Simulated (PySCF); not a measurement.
[Hf(CH3)3]+: from a saddle point downhill

PySCF 2.14.0, RKS PBE0, Hf def2-SVP with ECP60, C def2-SVP, H def2-SVP; non-relativistic Hamiltonian with scalar-relativistic core potentials where named; density fitting; no spin-orbit coupling. Relaxed within the symmetry of its start, the geometry (C3h) is

```xyz
13

Hf    0.0000    0.0000    0.0000
C     2.1632   -0.0296    0.0000
H     2.5618    0.5191   -0.8790
H     2.5618    0.5191    0.8790
H     2.6194   -1.0364    0.0000
C    -1.0560    1.8882    0.0000
H    -1.7305    1.9590   -0.8790
H    -1.7305    1.9590    0.8790
H    -0.4122    2.7866    0.0000
C    -1.1072   -1.8586    0.0000
H    -0.8313   -2.4781   -0.8790
H    -0.8313   -2.4781    0.8790
H    -2.2072   -1.7503    0.0000
```

and its lowest harmonic modes are -199, -49, -42, -42, 132, 132 cm⁻¹ (negative: unstable). It was moved along the lowest mode and relaxed again, within the group C3 that the move left.

(1) Where does it end, and how much lower?

(2) How do the contacts change?

(3) Is the end a minimum?

State: singlet.

## Answers

(1) In C3, 0.698 eV lower, after 28 steps:
```xyz
13

Hf    0.0000    0.0000    0.9433
C     1.8909   -0.0523   -0.0549
H     1.8038    0.2438   -1.1154
H     2.6054    0.6407    0.4316
H     2.3125   -1.0750   -0.0200
C    -0.9002    1.6638   -0.0549
H    -1.1131    1.4403   -1.1154
H    -1.8575    1.9361    0.4316
H    -0.2253    2.5402   -0.0200
C    -0.9908   -1.6115   -0.0549
H    -0.6908   -1.6841   -1.1154
H    -0.7479   -2.5767    0.4316
H    -2.0872   -1.4652   -0.0200
```

(2) 
```
      contact  saddle (Å)  end (Å)
 Hf1–C2 (CH3)       2.163    2.139
 Hf1–C6 (CH3)       2.163    2.139
Hf1–C10 (CH3)       2.163    2.139
```


(3) Yes; lowest modes 78, 78, 88, 156, 162, 162 cm⁻¹.

Cost: 4 timed runs behind this (inputs of 13 atoms) took 40 s to 2 min of wall time each, on 2 threads of Arm Neoverse V2. The hosts were shared with other jobs, which can slow a run.
